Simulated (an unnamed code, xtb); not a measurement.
GFN2-xTB against PBE0-D3(BJ) for [SO2(OH)]−, multiplicity 1. Each level is taken at its own relaxed geometries (xtb for GFN2-xTB; the unnamed code for the rest; where no basis is named, def2-TZVPD; correlated levels with the program's default frozen cores; DFT functionals carry a dispersion term only where D3 is named).

The structure compared is the lowest at PBE0-D3(BJ) among those that both levels reach and that pass the checks made (modes over 15 cm⁻¹, clear bonding, no singlet with degenerate open orbitals and, where defined, T1 under 0.022 for singlets or 0.03 for open shells and <S²> within 0.1 of the pure value). Its geometry at GFN2-xTB:

```xyz
5

S     -0.4795    -0.4917     0.3739
O      0.5510    -0.0575     1.3523
O     -0.0590    -1.6871    -0.3824
O     -0.3846     0.8688    -0.8265
H      0.3722     1.3674    -0.5173
```
Charge -1, spin multiplicity 1.

```
quantity                                                                                        GFN2-xTB  PBE0-D3(BJ)    MP2
----------------------------------------------------------------------------------------------  --------  -----------  -----
Cs saddle (pyramidal, angles summing to 316°; mode on H atoms) above the C1 minimum (kcal/mol)       0.2          ___    0.5
mean O–H bond (Å)                                                                                  0.958          ___  0.974
shortest S–O bond (Å)                                                                              1.476          ___  1.479
longest S–O bond (Å)                                                                               1.817          ___  1.752
highest mode (cm⁻¹)                                                                                 3652          ___   3711
harmonic zero-point energy (kcal/mol)                                                              12.27          ___  13.03
```

Question: Estimate the withheld PBE0-D3(BJ) values from the levels shown.

Answer: 
- Cs saddle (pyramidal, angles summing to 316°; mode on H atoms) above the C1 minimum (kcal/mol), PBE0-D3(BJ): 0.3
- mean O–H bond (Å), PBE0-D3(BJ): 0.967
- shortest S–O bond (Å), PBE0-D3(BJ): 1.473
- longest S–O bond (Å), PBE0-D3(BJ): 1.726
- highest mode (cm⁻¹), PBE0-D3(BJ): 3781
- harmonic zero-point energy (kcal/mol), PBE0-D3(BJ): 13.29

GFN2-xTB − PBE0-D3(BJ): Cs saddle (pyramidal, angles summing to 316°; mode on H atoms) above the C1 minimum (kcal/mol) -0.1; mean O–H bond (Å) -0.009; shortest S–O bond (Å) +0.003; longest S–O bond (Å) +0.091; highest mode (cm⁻¹) -128; harmonic zero-point energy (kcal/mol) -1.03.

Energy differences are electronic, without zero-point terms. The ab initio and DFT runs are restricted. MP2 started from a stationary point reached with PBE0-D3(BJ)/def2-TZVPD. Only some starts were tried; other isomers or loose complexes may lie lower. Modes are matched by rank, not by symmetry. 

PBE0-D3(BJ) is itself an approximate functional, so these are differences between two approximations. Differences are taken before rounding.
Bonds are judged by distance (1.2 times the sum of covalent radii, 1.32 for bridging hydrogen, 1.5 where pieces are held stiffly; atoms across a flat four-ring of two O, N, S or halogen bridges, and doubly bridged s-block atoms, are not joined).
